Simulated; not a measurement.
Coulomb parameter of the 5f shell of the fermium ion Fm+ in the model configuration [Rn] 5f10 7s1 7p2, as a second difference U = [E(n + 0.5) + E(n - 0.5) - 2 E(n)] / (0.5)^2 with all orbitals relaxed. "Bare": the charge of the atom changes with n. "Screened": the 7p shell takes up the change at fixed total charge, which measures U(5f,5f) + U(7p,7p) - 2 U(5f,7p). Calculated with a radial shooting solver on a logarithmic mesh with Libxc functionals: scalar-relativistic Kohn-Sham, PBE, spin-unpolarised, spherical densities, point nucleus.

| case | configuration | E - E(n) (eV) |
|---|---|---|
| start | [Rn] 5f10 7s1 7p2 | 0.000 |
| bare +0.5 | [Rn] 5f10.5 7s1 7p2 | -12.025 |
| bare -0.5 | [Rn] 5f9.5 7s1 7p2 | 15.629 |
| screened +0.5 | [Rn] 5f10.5 7s1 7p1.5 | -8.882 |
| screened -0.5 | [Rn] 5f9.5 7s1 7p2.5 | 10.604 |

U(bare) = 14.416 eV, U(screened by 7p) = 6.889 eV, against the Slater integral F0(5f,5f) = 23.994 eV with frozen orbitals.

Run times: 5 timed runs behind this took 0.22 to 0.23 s of wall time each (median 0.23 s), on one thread (processor not recorded).
